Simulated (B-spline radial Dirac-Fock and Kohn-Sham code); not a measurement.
## Fr⁶⁺: M4-N67N67 lines in intermediate coupling

System: Fr⁶⁺, configuration [Xe] 4f14 5d10 6s2 6p1.

Input file task.json (cfg lists n, l and occupation; rrms is the nuclear radius in fm):

```json
{"items": [{
  "Z": 87,
  "q": 6,
  "cfg": [[1, 0, 2], [2, 0, 2], [2, 1, 6], [3, 0, 2], [3, 1, 6], [3, 2, 10], [4, 0, 2], [4, 1, 6], [4, 2, 10], [4, 3, 14], [5, 0, 2], [5, 1, 6], [5, 2, 10], [6, 0, 2], [6, 1, 1]],
  "A": 223,
  "rrms": 5.6951,
  "do": ["binding", "quiet", "double"]
}]}
```

Run with: `python xray_run.py task.json out`

Level of theory: Dirac-Fock (average of configuration) total-energy differences with a finite nucleus, the Breit interaction including its frequency dependence, and self-energy and vacuum-polarisation corrections; a radial atomic solver. The two-hole levels come from diagonalising the Coulomb interaction among the jj configurations; intensities are independent-particle Coulomb rates. Kinetic energies are from the vacuum level. Correlation energy is missing from these numbers. Open outer shells are spectators and are not coupled to the holes.

```tsv
kinetic energy (eV)	J	leading jj holes (weight)	leading LS term (weight)	intensity (%)
2483.6	0	N6N6 (0.88)	¹S0 (0.77)	0.8
2494.6	2	N6N6 (0.86)	¹D2 (0.49)	4.0
2498.4	1	N6N7 (1.00)	³P1 (1.00)	0.5
2499.3	4	N6N6 (0.98)	³H4 (0.62)	20.5
2499.7	6	N6N7 (0.96)	¹I6 (0.97)	50.7
2501.4	2	N6N7 (0.78)	³P2 (0.56)	1.4
2501.4	0	N7N7 (0.88)	³P0 (0.77)	0.0
2505.6	3	N6N7 (1.00)	³F3 (1.00)	2.6
2506.0	4	N6N7 (0.98)	³F4 (0.35)	7.4
2507.6	5	N6N7 (1.00)	³H5 (1.00)	11.1
2508.7	2	N7N7 (0.90)	¹D2 (0.49)	0.2
2513.1	4	N7N7 (1.00)	³F4 (0.60)	0.2
2514.5	6	N7N7 (0.96)	³H6 (0.97)	0.6
```

The strongest line, by its leading LS label ¹I6, lies at 2499.7 eV. The mean weight of the leading component is 0.94 in jj and 0.74 in LS coupling, so jj labels describe these levels better.

Run: 58 s of CPU time on 1 thread of Neoverse-V1 (shared host), peak memory 0.60 GiB.

Values without a named source are computed, but for edge energies of neutral atoms, which are taken from tables.
